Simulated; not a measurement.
The numbers below are computed, except where a source is named.
U82+, configuration [Ne].

Code: a radial shooting solver on a logarithmic mesh with Libxc functionals. Model: scalar-relativistic Kohn-Sham, PBE, spin-polarised, spherical densities, finite nucleus; Fermi nuclear charge, rms radius 5.8571 fm.

Energy parts (hartree):
total: -18091.7103
kinetic: 22499.9117
electron-nucleus: -41471.0712
Hartree: 1061.5677
exchange-correlation: -182.1186

Orbitals (lengths in bohr, moments of r in powers of bohr; r(90%) holds 90 % of the orbital's charge):
orbital  occ.  eigenvalue (hartree)  r(90%)       <r^4>  <1/r>      <r^2>
1s          2             -4572.697  0.0253   1.951e-07  122.6  0.0002614
2s          2             -1091.756  0.0882  0.00002509  29.31   0.003803
2p          6             -959.0049  0.0855  0.00002219  24.51   0.003359

The highest occupied level is 2p at -26096 eV. For comparison, the ionisation energy in NIST's Atomic Spectra Database is 25260 eV (theoretical). In exact Kohn-Sham theory the highest level is minus the ionisation energy; the functional's error, spin-orbit coupling or QED terms that a run lacks, the filling of open shells and the uncertainty of a tabulated value can all part the two. The density falls to 0.001 e/bohr^3 at r = 0.25 bohr. Summed over all electrons, <r^2> = 0.02829 bohr^2, which gives a Langevin (diamagnetic) susceptibility term of -0.0224 x 10^-6 cm^3/mol. The electron density at the nucleus is 6.524e+06 e/bohr^3 (large components only).

Beside tabulated values, note that scalar-relativistic runs lack spin-orbit coupling.

Run time: the run behind this needed 0.08 s of wall time on one thread (processor not recorded).
